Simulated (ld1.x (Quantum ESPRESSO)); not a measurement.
calcium: excitation energies, all-electron against RRKJ

ld1.x (Quantum ESPRESSO) 7.5 input, shortened:

```
&input
   title='Ca', zed=20., rel=1, dft='PZ', iswitch=3,
   config='[Ar] 3d0 4s2 4p0'
 /
 &inputp
   pseudotype=2, tm=.false., rho0=0.005, lloc=0,
   nlcc=.true., rcore=0.90
 /
3
3P  2  1   6.00   0.00  1.10  1.10  0.0
3D  3  2   0.00   0.00  2.90  2.90  0.0
3S  1  0   2.00   0.00  1.40  1.40  0.0
 &test
   configts(1)='3s2 3p6 3d0 4s2 4p0'
 /
```

Occupied shells without a wave of their own: 4s. They enter only through the test configuration that unscreens the potential, and ld1.x also counts them in the model core charge.

Energies are relative to the spin-unpolarised reference configuration 3s2 3p6 3d0 4s2 4p0; without spin polarisation the order of configurations can differ from experiment. Spin-polarised rows fill each open shell by Hund’s rule, majority spin first. The frozen-core shift is the all-electron ΔE with the core orbitals held at their reference shape minus the fully relaxed ΔE.

ld1.x takes every shell without a wave as core, so the model core holds the 4s electrons as well and exchange and correlation see them twice. This cancels in the reference configuration, but the file is broken for other ones, and its errors say nothing about a proper core correction.

```csv
valence configuration,charge,ΔE all-electron (eV),error AE − PS (meV),frozen-core shift (meV)
3s2 3p6 3d0 4s1 4p0,+1,6.463,-262,+0.1
3s2 3p6 3d0 4s0 4p0,+2,18.413,-1140,+0.3
3s2 3p6 3d0 4s1.5 4p0,+0.5,2.567,-83,+0.1
3s2 3p5 3d0 4s2 4p0,+1,34.656,+22,+5.9
3s2 3p6 3d0.5 4s1.5 4p0,0,1.022,-19,+0.9
3s2 3p6 3d0 4s0 4p1,+1,9.585,-375,+0.1
3s1 3p6 3d0 4s2 4p0,+1,53.970,+1.2,+5.0
3s2 3p6 3d0 4s1 4p0 (spin-polarised),+1,6.255,-348,+0.1
3s2 3p6 3d0 4s1.5 4p0 (spin-polarised),+0.5,2.528,-95,+0.1
```

Levels in the configuration 3s2 3p5 3d0 4s2 4p0:

```
level  all-electron (eV)  pseudo (eV)
   3s            -60.981      -60.904
   3p            -41.689      -41.600
   4s            -11.020      -11.269
```

The calculation behind this took 2.6 s (wall time) on one thread (processor not recorded).
